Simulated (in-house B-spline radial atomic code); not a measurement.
**Binding energies in Am4+**

NIST's tabulated ground configuration is [Rn] 5f5; each binding energy is the energy of the ion with one electron taken from that subshell, relaxed, less that of the parent. All numbers are computed (Dirac-Hartree-Fock, average of configuration; Fermi nucleus of rms radius 5.9048 fm) with a radial B-spline atomic code at the basis-set limit, not measured. Energies include first-order Breit, QED and recoil terms.

```json
{"subshell": "1s", "X-ray name": "K", "binding energy (eV)": "125021", "-ε (eV)": "125952.6", "relaxation (eV)": "106.9"}
{"subshell": "2s", "X-ray name": "L1", "binding energy (eV)": "23865.2", "-ε (eV)": "24045.3", "relaxation (eV)": "63.7"}
{"subshell": "2p1/2", "X-ray name": "L2", "binding energy (eV)": "23002.5", "-ε (eV)": "23189.0", "relaxation (eV)": "69.8"}
{"subshell": "2p3/2", "X-ray name": "L3", "binding energy (eV)": "18562", "-ε (eV)": "18689.8", "relaxation (eV)": "63.0"}
{"subshell": "3p1/2", "X-ray name": "M2", "binding energy (eV)": "5802.1", "-ε (eV)": "5864.0", "relaxation (eV)": "37.6"}
{"subshell": "3p3/2", "X-ray name": "M3", "binding energy (eV)": "4761.7", "-ε (eV)": "4808.4", "relaxation (eV)": "33.9"}
{"subshell": "3d3/2", "X-ray name": "M4", "binding energy (eV)": "4151.9", "-ε (eV)": "4198.8", "relaxation (eV)": "37.8"}
{"subshell": "4s", "X-ray name": "N1", "binding energy (eV)": "1680.5", "-ε (eV)": "1703.3", "relaxation (eV)": "16.6"}
{"subshell": "4p1/2", "X-ray name": "N2", "binding energy (eV)": "1502.1", "-ε (eV)": "1524.6", "relaxation (eV)": "16.8"}
{"subshell": "4p3/2", "X-ray name": "N3", "binding energy (eV)": "1224", "-ε (eV)": "1241.4", "relaxation (eV)": "14.9"}
{"subshell": "4d3/2", "X-ray name": "N4", "binding energy (eV)": "940.6", "-ε (eV)": "957.2", "relaxation (eV)": "15.2"}
{"subshell": "4d5/2", "X-ray name": "N5", "binding energy (eV)": "890", "-ε (eV)": "905.4", "relaxation (eV)": "14.6"}
{"subshell": "5s", "X-ray name": "O1", "binding energy (eV)": "424.9", "-ε (eV)": "432.8", "relaxation (eV)": "6.4"}
{"subshell": "5p1/2", "X-ray name": "O2", "binding energy (eV)": "351.8", "-ε (eV)": "359.2", "relaxation (eV)": "6.1"}
{"subshell": "5p3/2", "X-ray name": "O3", "binding energy (eV)": "284.2", "-ε (eV)": "289.8", "relaxation (eV)": "5.2"}
{"subshell": "5d3/2", "X-ray name": "O4", "binding energy (eV)": "173.9", "-ε (eV)": "178.4", "relaxation (eV)": "4.4"}
{"subshell": "5d5/2", "X-ray name": "O5", "binding energy (eV)": "163.6", "-ε (eV)": "167.8", "relaxation (eV)": "4.2"}
{"subshell": "6s", "X-ray name": "P1", "binding energy (eV)": "101.6", "-ε (eV)": "103.0", "relaxation (eV)": "1.1"}
{"subshell": "6p1/2", "X-ray name": "P2", "binding energy (eV)": "76.97", "-ε (eV)": "78.16", "relaxation (eV)": "0.98"}
{"subshell": "6p3/2", "X-ray name": "P3", "binding energy (eV)": "64.16", "-ε (eV)": "64.88", "relaxation (eV)": "0.66"}
{"subshell": "5f", "X-ray name": "-", "binding energy (eV)": "49.75", "-ε (eV)": "51.73", "relaxation (eV)": "2.14"}
```

Relaxation = -ε minus the binding energy without Breit, QED and recoil terms.

Emission lines follow as differences of binding energies, with λ = 12398.42 eV·Å / E:

```csv
line,holes,energy (eV),wavelength (Å)
K-L3,1s → 2p3/2,106459.1,0.11646
K-L2,1s → 2p1/2,102018.6,0.12153
K-M3,1s → 3p3/2,120259.4,0.1031
L2-M4,2p1/2 → 3d3/2,18850.6,0.65772
L1-M3,2s → 3p3/2,19103.5,0.64901
L2-N4,2p1/2 → 4d3/2,22061.9,0.56198
```

**Question.** What screening constant σ does Moseley's law, E = (3/4)·13.6057 eV·(Z - σ)², need for K-L3?

**Answer.** σ = -7.14.

Moseley's non-relativistic formula needs a falling, then negative, screening constant for heavy elements, because relativity binds the 1s electron more strongly than the formula allows.

**Question.** What does it cost to remove both a 2p1/2 and a 5f electron?

**Answer.** 23072 eV, which is 19.54 eV more than the two single binding energies together.

**Question.** What does it cost to remove both a 5p3/2 and a 5p1/2 electron?

**Answer.** 658.87 eV, which is 22.9 eV more than the two single binding energies together.

**Question.** What does it cost to remove both a 5s and a 5d3/2 electron?

**Answer.** 620.91 eV, which is 22.19 eV more than the two single binding energies together.

Run times: 38 timed runs behind this took 1.6 to 2.2 s of wall time each (median 1.8 s), on one thread (processor not recorded).
